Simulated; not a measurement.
# Nudged elastic band run: GaSi62, charge -1

Input:

```yaml
crystal:
  lattice:
    - [10.86, 0.0, 0.0]
    - [0.0, 10.86, 0.0]
    - [0.0, 0.0, 10.86]
  atoms:
    - { symbol: Si, position: [0.49905919, 0.00159095, 0.00116557] }
    - { symbol: Si, position: [0.62257528, 0.12696197, 0.12751822] }
    - { symbol: Si, position: [0.74893665, 0.25240509, 0.00121495] }
    - { symbol: Si, position: [0.8765967, 0.37693366, 0.12615356] }
    - { symbol: Si, position: [0.74898176, 0.00161363, 0.25098982] }
    - { symbol: Si, position: [0.87444323, 0.12540337, 0.37605075] }
    - { symbol: Si, position: [-0.0019568, 0.00052545, -0.00201114] }
    - { symbol: Si, position: [0.1232456, 0.12454238, 0.1220449] }
    - { symbol: Si, position: [0.25002643, 0.25036703, -0.00054264] }
    - { symbol: Si, position: [0.37572084, 0.37701828, 0.12299882] }
    - { symbol: Si, position: [0.50000671, 0.50243148, -0.00168762] }
    - { symbol: Si, position: [0.62457175, 0.62643517, 0.12553521] }
    - { symbol: Si, position: [0.74931147, 0.75120079, 0.00076664] }
    - { symbol: Si, position: [0.8742027, 0.87577025, 0.12609086] }
    - { symbol: Si, position: [0.24229934, 0.00153629, 0.25157061] }
    - { symbol: Ga, position: [0.37061784, 0.12771469, 0.37936386] }
    - { symbol: Si, position: [0.4981398, 0.2561702, 0.25186364] }
    - { symbol: Si, position: [0.62695899, 0.37695887, 0.37441014] }
    - { symbol: Si, position: [0.75166669, 0.50238539, 0.25019924] }
    - { symbol: Si, position: [0.87347863, 0.62561958, 0.37763525] }
    - { symbol: Si, position: [0.49858489, 0.0016273, 0.50765683] }
    - { symbol: Si, position: [0.62801625, 0.1245622, 0.62680283] }
    - { symbol: Si, position: [0.7505897, 0.25038242, 0.50002426] }
    - { symbol: Si, position: [0.87716126, 0.37424166, 0.62461792] }
    - { symbol: Si, position: [0.7519829, 0.00052488, 0.75208689] }
    - { symbol: Si, position: [0.87377423, 0.12698504, 0.87625615] }
    - { symbol: Si, position: [0.00083878, 0.49999843, -0.00174097] }
    - { symbol: Si, position: [0.12407988, 0.62409875, 0.12539575] }
    - { symbol: Si, position: [0.24890261, 0.75219893, 0.00120452] }
    - { symbol: Si, position: [0.37389145, 0.87819005, 0.12842858] }
    - { symbol: Si, position: [0.00125517, 0.24730636, 0.25035736] }
    - { symbol: Si, position: [0.13000067, 0.3691799, 0.37700394] }
    - { symbol: Si, position: [0.25159498, 0.49864281, 0.25069919] }
    - { symbol: Si, position: [0.37388192, 0.62493921, 0.3762415] }
    - { symbol: Si, position: [0.49868493, 0.75024838, 0.25149825] }
    - { symbol: Si, position: [0.62179298, 0.87821626, 0.37620555] }
    - { symbol: Si, position: [0.00229535, 0.00145249, 0.49834746] }
    - { symbol: Si, position: [0.13257496, 0.12902819, 0.61759397] }
    - { symbol: Si, position: [0.37311405, 0.36929249, 0.62034798] }
    - { symbol: Si, position: [0.49939019, 0.49865553, 0.49852911] }
    - { symbol: Si, position: [0.62475838, 0.62412098, 0.62601988] }
    - { symbol: Si, position: [0.74897368, 0.75222557, 0.50124616] }
    - { symbol: Si, position: [0.87698577, 0.87608334, 0.62704635] }
    - { symbol: Si, position: [0.25172983, 0.00142285, 0.74785509] }
    - { symbol: Si, position: [0.37403806, 0.12536338, 0.87567199] }
    - { symbol: Si, position: [0.49978525, 0.24728293, 0.74893733] }
    - { symbol: Si, position: [0.62404147, 0.37688156, 0.87351408] }
    - { symbol: Si, position: [0.7518607, 0.49996184, 0.74923651] }
    - { symbol: Si, position: [0.87341533, 0.62595639, 0.8766588] }
    - { symbol: Si, position: [-0.00231355, 0.7469245, 0.25022587] }
    - { symbol: Si, position: [0.12233383, 0.87214467, 0.37438532] }
    - { symbol: Si, position: [0.00324791, 0.49704441, 0.49821495] }
    - { symbol: Si, position: [0.1261189, 0.62300148, 0.62399026] }
    - { symbol: Si, position: [0.2499347, 0.74969939, 0.50020697] }
    - { symbol: Si, position: [0.37579682, 0.87223046, 0.62772864] }
    - { symbol: Si, position: [0.00367732, 0.24722979, 0.74639204] }
    - { symbol: Si, position: [0.12537502, 0.37423012, 0.87298795] }
    - { symbol: Si, position: [0.25176782, 0.49709939, 0.74701442] }
    - { symbol: Si, position: [0.37247404, 0.62566097, 0.87661177] }
    - { symbol: Si, position: [0.49991584, 0.74694774, 0.75241166] }
    - { symbol: Si, position: [0.6239377, 0.87574974, 0.87596544] }
    - { symbol: Si, position: [0.00062674, 0.74709884, 0.74951543] }
    - { symbol: Si, position: [0.123106, 0.87600667, 0.87316467] }
total_charge: -1
basis:
  ecutwfc: 420.0
kpoints:
  mp_grid: { grid: [1, 1, 1] }
hamiltonian:
  xc: pbesol
  pseudopotentials: { kind: paw, paw: { folder: soft_1 } }
scf:
  occupations: { method: gaussian, width: 0.05 }
  lower_state_search: "off"
neb:
  images: 5
  f_tol: 0.05
  initial_path: linear
  max_iterations: 80
  final_atoms:
    - { symbol: Si, position: [0.49909213, 0.00090787, 0.00205741] }
    - { symbol: Si, position: [0.62163522, 0.12714807, 0.12836478] }
    - { symbol: Si, position: [0.7508718, 0.24789254, -0.0008718] }
    - { symbol: Si, position: [0.87264919, 0.37488958, 0.12284699] }
    - { symbol: Si, position: [0.74794259, 0.00090787, 0.25090787] }
    - { symbol: Si, position: [0.87429087, 0.12508888, 0.37508888] }
    - { symbol: Si, position: [0.00061321, -0.00152598, 0.00143078] }
    - { symbol: Si, position: [0.12565541, 0.12703019, 0.12674954] }
    - { symbol: Si, position: [0.25065857, 0.24934143, -0.00014703] }
    - { symbol: Si, position: [0.37296981, 0.37434459, 0.12674954] }
    - { symbol: Si, position: [0.50152598, 0.49938679, 0.00143078] }
    - { symbol: Si, position: [0.62437122, 0.62723112, 0.12562878] }
    - { symbol: Si, position: [0.75115947, 0.74884053, -0.00115947] }
    - { symbol: Si, position: [0.87276888, 0.87562878, 0.12562878] }
    - { symbol: Si, position: [0.25226358, 0.00570871, 0.25570871] }
    - { symbol: Ga, position: [0.25116791, 0.24883209, 0.49883209] }
    - { symbol: Si, position: [0.49429129, 0.24773642, 0.25570871] }
    - { symbol: Si, position: [0.62325046, 0.37434459, 0.37703019] }
    - { symbol: Si, position: [0.74856922, 0.49938679, 0.24847402] }
    - { symbol: Si, position: [0.87608773, 0.62391227, 0.37367679] }
    - { symbol: Si, position: [0.49429129, 0.00570871, 0.49773642] }
    - { symbol: Si, position: [0.62325046, 0.12703019, 0.62434459] }
    - { symbol: Si, position: [0.75014703, 0.24934143, 0.49934143] }
    - { symbol: Si, position: [0.87580565, 0.37379082, 0.62379082] }
    - { symbol: Si, position: [0.74856922, -0.00152598, 0.74938679] }
    - { symbol: Si, position: [0.87608773, 0.12367679, 0.87391227] }
    - { symbol: Si, position: [0.00066636, 0.49933364, -0.0011172] }
    - { symbol: Si, position: [0.12511042, 0.62735081, 0.12284699] }
    - { symbol: Si, position: [0.25210746, 0.7491282, -0.0008718] }
    - { symbol: Si, position: [0.37285193, 0.87836478, 0.12836478] }
    - { symbol: Si, position: [-0.00283252, 0.25060129, 0.24788882] }
    - { symbol: Si, position: [0.12605547, 0.37394453, 0.36743765] }
    - { symbol: Si, position: [0.24939871, 0.50283252, 0.24788882] }
    - { symbol: Si, position: [0.37491112, 0.62570913, 0.37508888] }
    - { symbol: Si, position: [0.49909213, 0.75205741, 0.25090787] }
    - { symbol: Si, position: [0.62163522, 0.87836478, 0.37714807] }
    - { symbol: Si, position: [-0.00283252, -0.00211118, 0.50060129] }
    - { symbol: Si, position: [0.12605547, 0.11743765, 0.62394453] }
    - { symbol: Si, position: [0.38256235, 0.37394453, 0.62394453] }
    - { symbol: Si, position: [0.50211118, 0.50283252, 0.50060129] }
    - { symbol: Si, position: [0.62715301, 0.62735081, 0.62488958] }
    - { symbol: Si, position: [0.7508718, 0.7491282, 0.49789254] }
    - { symbol: Si, position: [0.87264919, 0.87284699, 0.62488958] }
    - { symbol: Si, position: [0.24939871, -0.00211118, 0.75283252] }
    - { symbol: Si, position: [0.37491112, 0.12508888, 0.87570913] }
    - { symbol: Si, position: [0.50211118, 0.25060129, 0.75283252] }
    - { symbol: Si, position: [0.62715301, 0.37488958, 0.87735081] }
    - { symbol: Si, position: [0.7511172, 0.49933364, 0.74933364] }
    - { symbol: Si, position: [0.87566336, 0.62433664, 0.87433664] }
    - { symbol: Si, position: [0.00061321, 0.75143078, 0.24847402] }
    - { symbol: Si, position: [0.12565541, 0.87674954, 0.37703019] }
    - { symbol: Si, position: [0.00266371, 0.49733629, 0.49854728] }
    - { symbol: Si, position: [0.12620918, 0.62419435, 0.62379082] }
    - { symbol: Si, position: [0.25065857, 0.74985297, 0.49934143] }
    - { symbol: Si, position: [0.37296981, 0.87674954, 0.62434459] }
    - { symbol: Si, position: [0.00266371, 0.24854728, 0.74733629] }
    - { symbol: Si, position: [0.12620918, 0.37379082, 0.87419435] }
    - { symbol: Si, position: [0.25145272, 0.49733629, 0.74733629] }
    - { symbol: Si, position: [0.37632321, 0.62391227, 0.87391227] }
    - { symbol: Si, position: [0.50152598, 0.75143078, 0.74938679] }
    - { symbol: Si, position: [0.62437122, 0.87562878, 0.87723112] }
    - { symbol: Si, position: [0.00066636, 0.7488828, 0.74933364] }
    - { symbol: Si, position: [0.12511042, 0.87284699, 0.87735081] }
  order_check: true
```

Launched with:

```bash
$ dft run input.yaml --threads 4 --pin off --max-ram 10240MiB --backend cpu --events-out ev --progress --plain --runs-dir out
```

Output, in part (warnings, iteration lines):

```
NEB end point (image 0): max|allowed force component| = 9.793e-3 eV/Å (the criterion of neb.relax_end_points is 1.000e-2)
NEB end point (image 6): max|allowed force component| = 2.263e-2 eV/Å (the criterion of neb.relax_end_points is 1.000e-2)
NEB iter   1: max|band force component| = 4.559e-1 eV/Å  barrier→ = 0.3584 eV  barrier← = 0.3572 eV  CI = image 3  Δτ_max = 0.1008 Å  (76 SCF iters)
NEB iter   2: max|band force component| = 1.787e-1 eV/Å  barrier→ = 0.1457 eV  barrier← = 0.1445 eV  CI = image 3  Δτ_max = 0.0668 Å  (42 SCF iters)
NEB iter   3: max|band force component| = 5.087e-2 eV/Å  barrier→ = 0.1048 eV  barrier← = 0.1037 eV  CI = image 3  Δτ_max = 0.0139 Å  (38 SCF iters)
NEB iter   4: max|band force component| = 1.119e-2 eV/Å  barrier→ = 0.1008 eV  barrier← = 0.0997 eV  CI = image 3  CI's point: of higher order  Δτ_max = 0.2000 Å  (228 SCF iters)
NEB iter   5: max|band force component| = 4.380e-1 eV/Å  barrier→ = 0.1974 eV  barrier← = 0.1963 eV  CI = image 3  Δτ_max = 0.0483 Å  (45 SCF iters)
NEB iter   6: max|band force component| = 1.601e-1 eV/Å  barrier→ = 0.1088 eV  barrier← = 0.1076 eV  CI = image 3  Δτ_max = 0.0466 Å  (38 SCF iters)
NEB iter   7: max|band force component| = 3.118e-2 eV/Å  barrier→ = 0.0989 eV  barrier← = 0.0977 eV  CI = image 3  Δτ_max = 0.0219 Å  (37 SCF iters)
NEB iter   8: max|band force component| = 3.927e-2 eV/Å  barrier→ = 0.0964 eV  barrier← = 0.0953 eV  CI = image 3  Δτ_max = 0.0219 Å  (7 SCF iters)
NEB iter   9: max|band force component| = 9.788e-2 eV/Å  barrier→ = 0.0958 eV  barrier← = 0.0947 eV  CI = image 3  Δτ_max = 0.0215 Å  (7 SCF iters)
NEB iter  10: max|band force component| = 3.505e-2 eV/Å  barrier→ = 0.0955 eV  barrier← = 0.0944 eV  CI = image 3  Δτ_max = 0.0000 Å  (345 SCF iters)
```

It converged. The band force fell under the threshold earlier too, but the program's further tests of the path sent the band on. By the program's own check the climbing image is a first-order saddle point (lowest curvatures found: -0.49 and 0.12 eV/Å²). Limits of this set-up: coarse k mesh, PAW files made for another functional, no spin, though dangling bonds at a vacancy may carry it, a typed lattice constant that wasn't relaxed here, charged cell in a uniform background, uncorrected.

Final band (atoms are numbered from 1 in the order of the input):

```tsv
image	path coordinate (Å)	energy (eV)	Si15–Ga16 (Å)	Ga16–Si17 (Å)	Ga16–Si21 (Å)
0	0.00	0.000	2.40	2.40	2.40
1	0.41	0.022	2.45	2.46	2.47
2	0.81	0.067	2.54	2.57	2.61
3	1.22	0.096	2.67	2.71	2.87
4	1.67	0.065	2.95	2.99	3.23
5	2.12	0.022	3.33	3.36	3.47
6	2.58	0.001	3.73	3.73	3.73
```

The run took 13 min on 4 threads of Arm Neoverse V1, on a shared host, peak memory 3.9 GiB.
